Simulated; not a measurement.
`BN=CC` + `OC1COB1[SiH3]` → `BB1OCC1O` + `C/C=N\[SiH3]`  (redistribution)

Calculated with an electronic-structure code (gas phase, PBE0-D4/def2-TZVP geometries, no zero-point term in ΔE). CCSD(T)/CBS adds triple-zeta CCSD(T) − MP2 to the extrapolated MP2 energy (def2 sets, frozen cores). DFT in def2-TZVPP. One conformer a species, not always the lowest.

`BN=CC`:

Cartesian coordinates in Å:
```
B -0.316 2.052 -0.253
N -0.423 0.731 0.014
C -0.505 -0.485 0.254
C 0.605 -1.465 0.054
H -0.599 2.446 -1.348
H 0.057 2.790 0.614
H -1.448 -0.892 0.640
H 0.293 -2.244 -0.648
H 1.498 -0.970 -0.326
H 0.838 -1.964 0.999
```

`OC1COB1[SiH3]`:

```xyz
13

O     1.432   -0.864   -1.357
C     0.912    0.283   -0.716
C     1.681    0.642    0.559
O     0.500    0.544    1.407
B    -0.270    0.134    0.359
Si   -2.209   -0.431    0.415
H     0.743   -1.241   -1.910
H     0.834    1.133   -1.405
H     2.417   -0.110    0.845
H     2.110    1.644    0.620
H    -2.733   -0.610    1.795
H    -3.040    0.590   -0.284
H    -2.376   -1.713   -0.328
```

`BB1OCC1O`:

Z-matrix (Å, degrees):
```
C
C 1 1.542
B 1 2.038 2 51.1
O 1 1.450 2 93.0 3 -5.8
H 1 1.094 2 117.9 3 -121.4
H 1 1.092 2 113.1 3 107.9
O 2 1.402 1 118.7 3 -117.7
H 2 1.098 1 111.1 3 110.0
B 3 1.670 2 135.8 1 -174.3
H 7 0.960 2 109.1 1 -82.6
H 9 1.198 3 121.8 2 88.8
H 9 1.199 3 121.8 2 -86.8
```

`C/C=N\[SiH3]`:

Z-matrix (Å, degrees):
```
C
C 1 1.495
H 1 1.095 2 109.6
H 1 1.095 2 109.6 3 116.4
H 1 1.090 2 112.5 3 -121.8
N 2 1.258 1 128.7 3 121.7
H 2 1.101 1 113.8 3 -58.3
Si 6 1.729 2 132.5 1 0.0
H 8 1.484 6 107.0 2 -121.3
H 8 1.495 6 116.9 2 -0.0
H 8 1.484 6 107.1 2 121.2
```

CCSD(T)/CBS gives +0.96 eV.

Task: Another level gave +1.10 eV. Which?
A. r2SCAN-D4/def2-TZVPP
B. CCSD(T)/def2-TZVPP
C. SCS-MP2/def2-TZVPP
D. PBE/def2-TZVPP

Result: A. r2SCAN-D4 1.10, CCSD(T)/def2-TZVPP 0.99, SCS-MP2/def2-TZVPP 0.91, PBE 1.23 eV.

Largest T1 diagnostic among the species: 0.015.

In def2-TZVPP, CCSD(T) changes the Hartree–Fock value by +0.31 eV (the triples alone add +0.05 eV) and MP2 changes it by +0.28 eV. From PBE to PBE0 (25 % exact exchange), in def2-TZVPP and without D4, ΔE moves by −0.12 eV.

CCSD(T)/CBS has its own doubt, a few kJ/mol and more with outer-core shells, so smaller differences from it don't rank the levels.

Wall-clock times of runs on species here (10 to 13 atoms): PBE0-D4/def2-TZVPP single point (4 runs), 2 to 4.7 s each on 2 to 4 threads; r2SCAN-D4/def2-TZVPP single point (4 runs), 4 to 7.5 s each on 2 to 4 threads; PBE0-D4/def2-TZVP relaxation (4 runs), 18 to 97 s each on 2 to 4 threads; PBE0-D4/def2-TZVP vibrational analysis (2 runs), 1.7 to 2.7 min each on 2 threads; CCSD(T)/def2-TZVPP single point (4 runs), 57 s to 19 min each on 2 to 4 threads. They ran on various Arm Neoverse and Intel Xeon processors. The hosts were shared, and the program was a development build.
